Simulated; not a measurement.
Consider the ligand exchange at the Si–Cl bond: `F[SiH](Cl)[O][GeH3]` + CH₃OH → `CO[SiH](F)[O][GeH3]` + HCl.

Gas-phase electronic energies from the program, PBE0-D4/def2-TZVP geometries. CCSD(T)/CBS is the MP2 limit (def2-TZVPP, def2-QZVPP) plus CCSD(T) − MP2 in def2-TZVPP, frozen cores. This one scheme is used for every species. DFT in def2-TZVPP. B3LYP here is the variant with VWN-RPA as its local correlation; programs differ in this. For Ge outer-core shells are correlated without core-valence functions, which leaves a few kJ/mol of doubt a bond. Scalar relativity is left out up to krypton. One conformer a species, not always the lowest.

(1) Is it downhill or uphill in electronic energy at CCSD(T)/CBS, and by how much? (Estimate.)

(2) What do these levels give: BLYP-D4, B97M-V, B3LYP, CCSD(T)/def2-SVP, SCS-MP2/def2-TZVPP, HF/def2-QZVPP? (Best estimate.)

Largest T1 diagnostic among the species: 0.012.

Results:

(1) The program gave: Downhill: ΔE = -10.9 kJ/mol.

(2) The program gave: BLYP-D4 -10.8, B97M-V -9.9, B3LYP -10.0, CCSD(T)/def2-SVP -13.8, SCS-MP2/def2-TZVPP -13.8, HF/def2-QZVPP -16.6 kJ/mol.

Leaving LDA and LC-ωPBE aside and taking each functional with its dispersion term where it has one, the values, not all of them listed here, spread over 14.0 kJ/mol, from CAM-B3LYP-D4 to PBE-D4. LDA lies −8.9 kJ/mol from PBE without D4. From BLYP to BHLYP (50 % exact exchange), in def2-TZVPP and without D4, ΔE moves by −5.5 kJ/mol.

Wall times of runs on species here (2 to 13 atoms): BLYP-D4/def2-TZVPP single point (4 runs), 0.2 to 3.9 s each on 2 to 4 threads, plus one NVIDIA H100 GPU for one of the runs; PBE0-D4/def2-TZVP vibrational analysis (4 runs), 1.5 s to 2.3 min each on 2 to 4 threads, plus one NVIDIA H100 GPU for one of the runs. The processor was Arm Neoverse V2 (where recorded). Some hosts and some GPUs were shared, so the times are rough. The program was a development build.
